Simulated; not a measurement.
The vanadium ion V4+, 19 electrons, occupied as [Ne] 3s1 3p6 3d1 4s1 (not the ground configuration).

All-electron calculation, non-relativistic Kohn-Sham, TASK exchange with Perdew-Wang LDA correlation, spin-unpolarised, spherical densities, point nucleus; meta-GGA in the generalised Kohn-Sham scheme. Program: a radial shooting solver on a logarithmic mesh with Libxc functionals.

Energy parts (hartree):
total: -936.44488
kinetic: 935.28199
electron-nucleus: -2174.77397
Hartree: 345.32582
exchange-correlation: -42.27871

Orbitals (lengths in bohr, moments of r in powers of bohr; <r^-3> diverges for s and p1/2):
orbital	occ.	eigenvalue (hartree)	<r>	<r^4>	<r^2>	<r^-3>
1s	2	-199.1581	0.06718	0.00009415	0.006059	-
2s	2	-24.83068	0.3107	0.02289	0.1141	-
2p	6	-21.34662	0.2747	0.01773	0.09290	303.0
3s	1	-4.97357	0.9175	1.449	0.9637	-
3p	6	-3.95753	0.9495	1.808	1.048	40.93
3d	1	-2.32693	1.015	3.081	1.245	4.171
4s	1	-1.50120	2.321	51.81	6.032	-

The highest occupied level is 4s at -40.850 eV. Virial ratio -V/T = 2.00124.

Time and hardware: the calculation behind this took 0.06 s on one thread (processor not recorded).
